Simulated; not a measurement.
Input (B3LYP-D3(BJ)/def2-TZVP) for I₂ in an excited triplet state, at that state's own bond length (the ground state is a closed-shell singlet):

Input:
```yaml
crystal:
  periodic: [false, false, false]
  atoms:
    - {symbol: I, position_ang: [-0.00000000, -0.00000000, -1.53486013]}
    - {symbol: I, position_ang: [0.00000000, 0.00000000, 1.53486013]}
basis:
  gaussian:
    orbitals: def2-TZVP
hamiltonian:
  xc: b3lyp
  dispersion: d3bj
magnetization: {spin_polarized: true, initial_magnetization: 2}
phonons: {temperatures: {t_min: 298.15, t_max: 298.15, t_step: 100}}
```

Output:

```
Functional definition: B3LYP
integrals: 0.03 GiB planned
822 factors; their error is unknown
mean field: 0.43 GiB planned
mean field evaluation 1: about -16206.0552 eV, gradient 3.2e0 eV
mean field evaluation 2: about -16206.1156 eV, gradient 1.3e0 eV
mean field evaluation 4: about -16206.1235 eV, gradient 1.5e-1 eV
mean field evaluation 8: about -16206.5829 eV, gradient 1.4e-2 eV
mean field evaluation 16: about -16206.4510 eV, gradient 4.7e0 eV
mean field -16206.58292844 eV, -595.5809374038 hartree, gradient 1.4e-5 eV, S^2 2.004977; 3 other end points of the search recorded, 0 dependent functions left out
the calculation of the forces begins
reference -16206.58310903 eV, -595.5809440404 hartree; 26, 24 occupied and 74, 76 virtual orbitals, 822 factors
these checks for a lower state are left out or cut short: stability, starts, cluster_reference, orbital_swaps, neighbouring_geometries, increment
integrals: 0.03 GiB planned
822 factors; their error is unknown
mean field: 0.43 GiB planned
mean field evaluation 32: about -16206.1236 eV, gradient 4.6e-4 eV
mean field -16206.58292846 eV, -595.5809374045 hartree, gradient 2.6e-6 eV, S^2 2.004977; 0 other end points of the search recorded, 0 dependent functions left out
the calculation of the forces begins
reference -16206.58310905 eV, -595.5809440410 hartree; 26, 24 occupied and 74, 76 virtual orbitals, 822 factors
these checks for a lower state are left out or cut short: stability, starts, cluster_reference, orbital_swaps, neighbouring_geometries, increment
integrals: 0.03 GiB planned
822 factors; their error is unknown
mean field: 0.43 GiB planned
mean field -16206.58292846 eV, -595.5809374045 hartree, gradient 2.6e-6 eV, S^2 2.004977; 0 other end points of the search recorded, 0 dependent functions left out
the calculation of the forces begins
reference -16206.58310905 eV, -595.5809440410 hartree; 26, 24 occupied and 74, 76 virtual orbitals, 822 factors
these checks for a lower state are left out or cut short: stability, starts, cluster_reference, orbital_swaps, neighbouring_geometries, increment
integrals: 0.03 GiB planned
822 factors; their error is unknown
mean field: 0.43 GiB planned
mean field -16206.58292846 eV, -595.5809374045 hartree, gradient 5.9e-7 eV, S^2 2.004977; 0 other end points of the search recorded, 0 dependent functions left out
the calculation of the forces begins
reference -16206.58310905 eV, -595.5809440410 hartree; 26, 24 occupied and 74, 76 virtual orbitals, 822 factors
these checks for a lower state are left out or cut short: stability, starts, cluster_reference, orbital_swaps, neighbouring_geometries, increment
integrals: 0.03 GiB planned
822 factors; their error is unknown
mean field: 0.43 GiB planned
mean field -16206.58292846 eV, -595.5809374045 hartree, gradient 5.9e-7 eV, S^2 2.004977; 0 other end points of the search recorded, 0 dependent functions left out
the calculation of the forces begins
reference -16206.58310905 eV, -595.5809440410 hartree; 26, 24 occupied and 74, 76 virtual orbitals, 822 factors
these checks for a lower state are left out or cut short: stability, starts, cluster_reference, orbital_swaps, neighbouring_geometries, increment
integrals: 0.03 GiB planned
822 factors; their error is unknown
mean field: 0.43 GiB planned
mean field evaluation 64: about -16206.1236 eV, gradient 4.9e-4 eV
mean field -16206.58287111 eV, -595.5809352967 hartree, gradient 2.1e-6 eV, S^2 2.004975; 0 other end points of the search recorded, 0 dependent functions left out
the calculation of the forces begins
reference -16206.58305167 eV, -595.5809419322 hartree; 26, 24 occupied and 74, 76 virtual orbitals, 822 factors
these checks for a lower state are left out or cut short: stability, starts, cluster_reference, orbital_swaps, neighbouring_geometries, increment
integrals: 0.03 GiB planned
822 factors; their error is unknown
mean field: 0.43 GiB planned
mean field -16206.58296068 eV, -595.5809385884 hartree, gradient 2.4e-6 eV, S^2 2.004979; 0 other end points of the search recorded, 0 dependent functions left out
the calculation of the forces begins
reference -16206.58314130 eV, -595.5809452260 hartree; 26, 24 occupied and 74, 76 virtual orbitals, 822 factors
Total energy: -16206.69022782 eV, -595.5848805831 hartree
Atom 0 at    -0.000000    -0.000000    -1.534860 Å, force     0.000000    -0.000000     0.000070 eV/Å
Atom 1 at     0.000000     0.000000     1.534860 Å, force    -0.000000     0.000000    -0.000070 eV/Å
Dipole moment:     0.000000    -0.000000     0.000000 e Å
Vibrations: 131.70 cm⁻¹, zero-point energy 0.008164 eV
```
